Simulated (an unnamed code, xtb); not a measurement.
One start, two levels: C2H4Ge2, drawn as [CH3][Ge]1=[CH][Ge]1.

```xyz
8

C      0.1393    -1.1483     1.0967
Ge    -1.3031     2.3788    -0.6910
C      0.0625     1.3299    -1.5811
Ge    -0.2172     0.3881    -0.0946
H     -0.2113    -2.0388     0.5348
H     -0.3930    -0.9927     2.0427
H      1.2399    -1.2176     1.1828
H      0.6831     1.3007    -2.4902
```
Charge 0, spin multiplicity 1.

With GFN2-xTB in xtb 6.7.1 the first stationary point (minimum) lies 31.8 kcal/mol below the start; it rearranges (lost Ge2–Ge4); point group Cs.

Question: What does B3LYP (VWN5)/def2-TZVP, restricted in the unnamed code give from the same start?

Answer: A different structure: the first stationary point (minimum) lies 11.0 kcal/mol below the start; the intended bonds are there; point group Cs.
Distances (Å): C1–Ge4 1.996, C1–H5 1.090, C1–H6 1.087, C1–H7 1.090, Ge2–C3 1.880, Ge2–Ge4 2.492, C3–Ge4 1.879, C3–H8 1.085; angles (°): Ge4–C1–H5 108.2, Ge4–C1–H6 111.0, Ge4–C1–H7 108.2, H5–C1–H6 110.2, H5–C1–H7 109.0, H6–C1–H7 110.2, C3–Ge2–Ge4 48.5, Ge2–C3–Ge4 83.0, Ge2–C3–H8 136.6, Ge4–C3–H8 140.4, C1–Ge4–Ge2 161.1, C1–Ge4–C3 112.6, Ge2–Ge4–C3 48.5.  Bonds are judged by distance (1.2 times the sum of covalent radii, 1.32 for bridging hydrogen, 1.5 where pieces are held stiffly; atoms across a flat four-ring of two O, N, S or halogen bridges, and doubly bridged s-block atoms, are not joined).
